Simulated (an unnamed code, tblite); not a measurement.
Removing and adding an electron: `c1coc(-c2ccc(-c3ccc(-c4ccc(-c5ccc(-c6ccc(-c7ccc(-c8ccco8)o7)o6)o5)o4)o3)o2)c1`. Total charge 0; singlet. Geometry: PBE-D4/def2-SVP. The unnamed code, gas phase; energy differences of separate SCF runs; the oxidised species was run as a doublet alone; the reduced species was run as a doublet alone.

The xTB rows come from tblite. B3LYP takes the VWN-RPA correlation. Single mean-field runs in def2-SVP are fitted with def2-universal-jkfit.

| level | −HOMO (eV) | vertical IE (eV) | −LUMO (eV) | vertical EA (eV) | HOMO–LUMO gap (eV) | IE − EA (eV) | remarks |
| --- | --- | --- | --- | --- | --- | --- | --- |
| GFN1-xTB | 10.21 | 11.53 | 8.49 | 7.15 | 1.72 | 4.38 | – |
| GFN2-xTB | 9.51 | 10.84 | 7.74 | 6.38 | 1.77 | 4.46 | – |
| PBE-D4/def2-SVP | 4.13 | 5.45 | 2.49 | 1.24 | 1.64 | 4.21 | HOMO above zero (-1 doublet) |
| B3LYP-D4/def2-SVP | 4.65 | 5.69 | 2.02 | 1.10 | 2.63 | 4.59 | – |
| PBE0-D4/def2-SVP | 4.87 | 5.79 | 1.95 | 1.10 | 2.91 | 4.70 | – |

   A HOMO above zero means that the electron is unbound at that level or that self-interaction error raises the level; the energy of removing that electron tells which. Raw xTB energy differences between charge states are shifted by several eV; the methods need an empirical correction for them. Sets without diffuse functions give affinities that are too small.

Hardware: 15 runs behind this (inputs of 58 atoms), on 1 to 2 threads of AMD EPYC 7R13, plus one NVIDIA H100 GPU for 9 of the runs. The unnamed code was a development build.
